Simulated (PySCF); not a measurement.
Ranking problems on computed properties.

All species are isolated and taken at one optimised geometry, non-relativistic unless stated. Electronic properties by PySCF.

The conformers computed, where there is a choice (atom-mapped SMILES and torsion angles):
- `[CH3:1][C:2](=[O:3])[C:4]#[C:5][Si@H:6]([PH2:7])[SiH2:8][SiH3:9]`: C5–Si6–Si8–Si9 -52°, H–P7–Si6–C5 12°, H–P7–Si6–C5 -80°
- `[CH2:1]=[CH:2][C@:3]([CH:4]=[O:5])([CH2:6][SiH3:7])[CH:8]([F:9])[F:10]`: C1–C2–C3–C4 46°, C2–C3–C4–O5 -103°, C2–C3–C6–Si7 -179°, C2–C3–C8–F9 -168°
- `[CH2:1]=[C:2]([CH3:3])[C@:4]1([O:5][CH:6]([F:7])[F:8])[CH2:9][SiH2:10]1`: C1–C2–C4–O5 161°, C2–C4–O5–C6 -78°, C4–O5–C6–F7 -108°
- `[CH3:1][S:2]/[C:3](=[CH:4]\[CH2:5][SiH3:6])[SiH2:7][F:8]`: C1–S2–C3–C4 -154°, C3–C4–C5–Si6 -96°, S2–C3–Si7–F8 171°
- `[CH3:1][C@@H:2]([SiH3:3])[Si@@:4]([CH3:5])([NH2:6])[CH2:7][SiH3:8]`: C1–C2–Si4–C5 179°, C2–Si4–C7–Si8 53°, H–N6–Si4–C2 -71°, H–N6–Si4–C2 67°

The conformers of `COC1=C[C@@H](C(F)F)[SiH2]C1` and `F[C@@H]1C[C@@H]([SiH3])[Si@H](S)C1` aren't listed.

(1) Rank by smallest rotational constant, highest first (GFN2-xTB).
A. `FC1=CC[C@H](F)C=C1`
B. `[SiH2]([Si@@H](P)C#CC(=O)C)[SiH3]`
C. `CS/C(=C\C[SiH3])[SiH2]F`
D. `C=C[C@](C=O)(C[SiH3])C(F)F`
E. `C=C(C)[C@]1(OC(F)F)C[SiH2]1`

(2) Give the two extremes of that set in cm⁻¹.

(3) Rank by dipole moment, lowest first (PBE0/pcSseg-1 at GFN2-xTB geometries).
A. `C=C[C@](C=O)(C[SiH3])C(F)F`
B. `C[C@@H]([SiH3])[Si@@](C)(N)C[SiH3]`
C. `CS/C([SiH2]F)=C\C[SiH3]`
D. `CC(=O)C#C[Si@H](P)[SiH2][SiH3]`

(4) By how much do the two ends of that ranking differ?

(5) Rank by HOMO–LUMO gap, lowest first (PBE0/pcSseg-1 at GFN2-xTB geometries).
A. `COC1=C[C@@H](C(F)F)[SiH2]C1`
B. `CS/C(=C\C[SiH3])[SiH2]F`
C. `CC(=O)C#C[Si@H](P)[SiH2][SiH3]`
D. `[C@](C[SiH3])(C=C)(C=O)C(F)F`
E. `F[C@@H]1C[C@@H]([SiH3])[Si@H](S)C1`
F. `C(O[C@@]1(C(C)=C)C[SiH2]1)(F)F`

(6) Rank by HOMO energy, highest first (PBE0/pcSseg-1 at GFN2-xTB geometries).
A. `C=C(C)[C@]1(OC(F)F)C[SiH2]1`
B. `F[C@@H]1C[C@@H]([SiH3])[Si@H](S)C1`
C. `C[C@@H]([SiH3])[Si@@](C)(N)C[SiH3]`
D. `CS/C(=C\C[SiH3])[SiH2]F`
E. `C=C[C@](C=O)(C[SiH3])C(F)F`

(7) By how much do the two ends of that ranking differ?

Results:

(1) A (1.309 GHz), D (0.768 GHz), E (0.670 GHz), C (0.525 GHz), B (0.303 GHz).

(2) `CC(=O)C#C[Si@H](P)[SiH2][SiH3]`: 0.0101 cm⁻¹; `FC1=CC[C@H](F)C=C1`: 0.0437 cm⁻¹.

(3) B (1.10 D), C (1.81 D), D (2.03 D), A (3.03 D).

(4) By 1.93 D, between `C=C[C@](C=O)(C[SiH3])C(F)F` and `C[C@@H]([SiH3])[Si@@](C)(N)C[SiH3]`.

(5) C (5.56 eV), B (5.82 eV), F (6.02 eV), D (6.60 eV), A (7.36 eV), E (7.67 eV).

(6) D (-6.24 eV), A (-6.67 eV), C (-7.07 eV), B (-7.22 eV), E (-7.65 eV).

(7) By 1.41 eV, between `CS/C(=C\C[SiH3])[SiH2]F` and `C=C[C@](C=O)(C[SiH3])C(F)F`.

Time and hardware: 8 timed runs behind this (inputs of 14 to 25 atoms) took 47 s to 1.9 min of wall time each (median 99 s), on one thread of Arm Neoverse N1 or Arm Neoverse V1. The hosts were shared with other jobs, which can slow a run.
